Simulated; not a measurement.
Values are calculated unless marked as measured or tabulated.
Task: Coulomb parameter of the 5f shell of neutral californium in the model configuration [Rn] 5f8.5 6d1.5 7s2, as a second difference U = [E(n + 0.25) + E(n - 0.25) - 2 E(n)] / (0.25)^2 with all orbitals relaxed. "Bare": the charge of the atom changes with n. "Screened": the 6d shell takes up the change at fixed total charge, which measures U(5f,5f) + U(6d,6d) - 2 U(5f,6d). Code: a radial shooting solver on a logarithmic mesh with Libxc functionals. Model: Dirac Kohn-Sham, BLYP, spin-unpolarised, spherical densities, finite nucleus; open shells are shared between the two j in proportion to 2j + 1; Fermi nuclear charge, rms radius 5.84 fm (estimated from 0.836 A^(1/3) + 0.57 fm). Estimate both.

Result: U(bare) = 10.898 eV, U(screened by 6d) = 3.230 eV, against the Slater integral F0(5f,5f) = 21.716 eV with frozen orbitals. The step up makes a negative ion, whose loosely bound charge lowers the bare value.

Run times: 5 timed runs behind this took 0.24 to 0.27 s of wall time each (median 0.25 s), on one thread (processor not recorded).
